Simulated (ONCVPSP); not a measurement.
**PBE ONCV dataset for gadolinium, scalar-relativistic all-electron reference.**

Gd (Z = 64), optimised norm-conserving Vanderbilt (ONCV), made with ONCVPSP 4.0.1 (PBE, scalar-relativistic). Core [Xe], reference 4f7 5d1 6s1 (charge +1). Waves: 6s: rc 2.45 bohr, ncon 4, nbas 7, qcut 2.5 1/bohr, 2 projectors, debl 1.6 Ha; p scattering state at 0.15 Ha: rc 2.50 bohr, ncon 3, nbas 7, qcut 3.3 1/bohr, 2 projectors, debl 2.8 Ha; 5d: rc 2.40 bohr, ncon 5, nbas 9, qcut 3.8 1/bohr, 2 projectors, debl 2.3 Ha; 4f: rc 1.30 bohr, ncon 5, nbas 10, qcut 10.7 1/bohr, 2 projectors, debl 2.1 Ha. Local part: polynomial inside 1.10 bohr (lpopt 5, dvloc0 0 Ha). Core correction: none.

All-electron outer shells of the reference configuration (PBE, scalar-relativistic, ld1.x):

| shell | level (eV) | outermost node (bohr) | outermost maximum (bohr) |
| --- | --- | --- | --- |
| 5p | -33.60 | 0.70 | 1.35 |
| 4f | -15.03 | – | 0.56 |
| 6s | -9.28 | 1.60 | 3.21 |
| 5d | -8.40 | 0.79 | 1.92 |

(1) Does the generator finish with these settings?

Results:

(1) No. ONCVPSP 4.0.1 stopped with "optimize: ERROR ps0norm > uunorm, code will stop": the continuity conditions at rc already need more norm inside rc than the all-electron wave has, so norm conservation cannot be met. It happened in the s channel.

The ONCVPSP run behind this lasted 0.59 s of wall time on one thread (processor not recorded).
